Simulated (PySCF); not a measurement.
Vertical excitation energies

Compound: Hf(C5H4SH)Cl3, C₅H₅Cl₃HfS (singlet state).
Z-matrix (Å and degrees, PBE0-D3(BJ)/def2-SVP geometry), rows numbered from 1:
```
Hf
C   1  2.4854
S   2  1.7589  1  117.71
C   2  1.4222  1   72.96  3  -119.81
C   4  1.4170  1   73.74  2   114.74
C   5  1.4154  1   73.77  4   115.26
C   6  1.4154  1   73.86  5   115.29
H   3  1.3517  2   95.96  1    60.18
H   4  1.0887  1  117.40  2  -122.10
H   5  1.0898  1  117.76  4  -122.24
H   6  1.0893  1  117.72  5  -122.36
H   7  1.0886  1  118.63  2   121.70
Cl  1  2.3678  2   92.59  4  -171.27
Cl  1  2.3523  2  142.28  4    68.88
Cl  1  2.3530  2  100.88  4   -62.49
```

Method used: TDDFT B3LYP/def2-SVPD, vertical, gas phase, core orbitals frozen in the response, def2 core potentials past Kr in PySCF 2.14.0, density-fitted response routines. Spin–orbit coupling is left out.

| state | E (eV) | ν̃ (cm⁻¹) | f | \|μ\| (D) | main configurations (H = HOMO, L = LUMO) |
| --- | --- | --- | --- | --- | --- |
| S1 | 4.03 | 32470 | 0.0040 | 0.51 | H→L (89%), H→L+1 (9%) |
| S2 | 4.17 | 33600 | 0.067 | 2.06 | H→L+1 (87%), H→L (9%) |
| S3 | 4.42 | 35620 | 0.028 | 1.29 | H→L+2 (96%) |
| S4 | 4.83 | 38930 | 0.015 | 0.89 | H-1→L (85%), H-1→L+1 (11%) |
| S5 | 4.87 | 39300 | 0.018 | 1.00 | H-1→L+1 (84%), H-1→L (11%) |
| S6 | 5.20 | 41950 | 0.016 | 0.90 | H-1→L+2 (94%) |
| S7 | 5.42 | 43680 | 0.0059 | 0.54 | H→L+3 (75%) |
| S8 | 5.52 | 44510 | 0.0043 | 0.45 | H-2→L (90%) |
| S9 | 5.61 | 45230 | 0.0060 | 0.53 | H-2→L+1 (79%) |
| S10 | 5.75 | 46420 | 0.014 | 0.80 | H-3→L (68%), H-2→L+2 (11%), H→L+4 (8%) |

Triplets (Tamm–Dancoff): T1 3.69 eV, H→L (49%), H→L+1 (48%); T2 3.78 eV, H→L+1 (49%), H→L (48%); T3 4.29 eV, H→L+2 (92%); T4 4.47 eV, H-1→L (92%).

The lowest singlet comes at 308 nm (388 kJ/mol) in the ultraviolet; it is very weak; its leading configuration is HOMO→LUMO (89%). The most intense listed level is S2 at 4.17 eV (298 nm, f = 0.067), 0.14 eV above S1. For S1 the Löwdin share of hafnium is at most 8% in HOMO and 51% in LUMO (ligand-to-metal charge transfer by this measure); for S2 the Löwdin share of hafnium is at most 8% in HOMO and 50% in LUMO+1 (ligand-to-metal charge transfer by this measure). Of the 10 states listed, 6 reach f = 0.01 and none stays under 0.0005. Weighted by f, the mean energy of these states is 4.67 eV. The vertical ionisation energy (ΔSCF) is 8.81 eV, 3.05 eV above S10. Singlets were solved by full linear response, triplets in the Tamm–Dancoff approximation.

Time and hardware: the TDDFT B3LYP/def2-SVPD run behind this (15 atoms in its input) took 8.7 min of wall time on one thread of Arm Neoverse V1, with a peak memory of 1.6 GiB. The host was shared, so the time is rough.
